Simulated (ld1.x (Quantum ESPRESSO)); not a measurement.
## Tc (Z = 43): ultrasoft pseudisation with PBE, non-relativistic reference atom.

```
Element                 : technetium
Generator               : ld1.x (Quantum ESPRESSO) 7.5
Type                    : ultrasoft
Functional              : PBE
Relativity              : non-relativistic
Frozen core             : [Kr]
Valence charge          : 7
Reference configuration : 4d5 5s1 5p0 (charge +1)
Partial waves           : 5s (bound): rcut 2.10, rcutus 2.65 bohr; 5s channel at -0.35 Ry: rcut 2.10, rcutus 2.65 bohr; 5p (bound, empty): rcut 2.05, rcutus 2.60 bohr; 5p channel at 1.1 Ry: rcut 2.05, rcutus 2.60 bohr; 4d (bound): rcut 1.65, rcutus 2.05 bohr; 4d channel at 3.3 Ry: rcut 1.65, rcutus 2.05 bohr
Local potential         : all-electron potential smoothed inside 2.15 bohr (lloc = -1)
Core correction         : none
Augmentation charge     : built from norm-conserving waves at rcut, not smoothed further
```

All-electron outer shells of the reference configuration (PBE, non-relativistic, ld1.x):

```tsv
shell	level (eV)	outermost node (bohr)	outermost maximum (bohr)
4p	-52.10	0.51	1.04
4d	-14.52	0.50	1.25
5s	-10.96	1.31	2.69
5p	-6.82	1.46	3.28
```

Calculated quality:

| Property | Result |
| --- | --- |
| Ghost test | ghost state, extra bound levels that the all-electron valence spectrum of the same l lacks: s at -16.5 eV (other channels not judged); a true bound ghost makes a file unfit for plane-wave use (spherical-Bessel basis up to 400 Ry, 20 bohr box) |
| Configuration tests | test run stopped at test 3 of 7 (negative rho) |
| Lowest eigenvalue of the overlap operator | 0.43 (s channel) |

Generation and tests took about 1.1 s on one core of a shared server CPU.
